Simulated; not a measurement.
Reactions of BClGeH₄ (`[BH2][GeH2][Cl]`).

Isolated molecules relaxed with PBE0-D4/def2-TZVP; ΔE leaves out vibrations. CCSD(T)/CBS is the MP2 limit (def2-TZVPP, def2-QZVPP) plus CCSD(T) − MP2 in def2-TZVPP, frozen cores. This one scheme is used for every species. DFT in def2-TZVPP. B3LYP here is the variant with VWN-RPA as its local correlation; programs differ in this. For Br, Ge outer-core shells are correlated without core-valence functions, which leaves a few kJ/mol of doubt a bond. Scalar relativity is left out up to krypton. One conformer a species, not always the lowest.

```csv
reaction,HF/CBS(def2) (kJ/mol),CCSD/CBS(def2) (kJ/mol),B3LYP-D4 (kJ/mol),CCSD(T)/CBS(def2) (kJ/mol)
`[BH2][GeH2][Cl]` + `CCN[SiH3]` → `BN([SiH3])CC` + `[Cl][GeH3]`,-145,-150,-157,-154
`[BH2][GeH2][Cl]` + `C=O` → `O=[CH][GeH2][Cl]` + BH₃,17,21,13,19
`[BH2][GeH2][Cl]` + `Cl[SiH2][SiH]1CO1` → `B[SiH]1CO1` + `Cl[SiH2][GeH2][Cl]`,0,-4,-12,-6
`[BH2][GeH2][Cl]` + `F[SiH](Br)N[SiH3]` → `[SiH3][BH][GeH2][Cl]` + `N[SiH](F)Br`,80,65,61,63
`[BH2][GeH2][Cl]` + NH₃ → `[NH2][GeH2][Cl]` + BH₃,-34,-18,-20,-18
`[BH2][GeH2][Cl]` + `CC(F)(Cl)Cl` → `[BH2][GeH2][F]` + `CC(Cl)(Cl)Cl`,47,29,34,26
`[BH2][GeH2][Cl]` + `CCF` → `BC(C)F` + `[Cl][GeH3]`,-3,1,-3,1
`[BH2][GeH2][Cl]` + `CC(=N)CF` → `[BH2][GeH2][C](C)=N` + `FCCl`,165,139,134,134
`[BH2][GeH2][Cl]` + `O[SiH2]S` → `BO[SiH2]S` + `[Cl][GeH3]`,-156,-140,-148,-141
`[BH2][GeH2][Cl]` + `[BH2][GeH]([CH3])[OH]` → `C[BH][GeH2][Cl]` + `[BH2][GeH2][OH]`,-20,-23,-30,-23
```

Largest T1 diagnostic: 0.018, for `B[SiH]1CO1`.

Wall-clock times of runs on species here (4 to 15 atoms): PBE0-D4/def2-TZVPP single point (28 runs), 0.35 to 13 s each on 2 to 4 threads, plus one NVIDIA H100 GPU for one of the runs; PBE0-D4/def2-TZVP vibrational analysis (23 runs), 3.5 s to 7.2 min each on 2 to 4 threads. They ran on various AMD EPYC, Arm Neoverse and Intel Xeon processors (where recorded). Some hosts and some GPUs were shared with other jobs. The program was a development build.
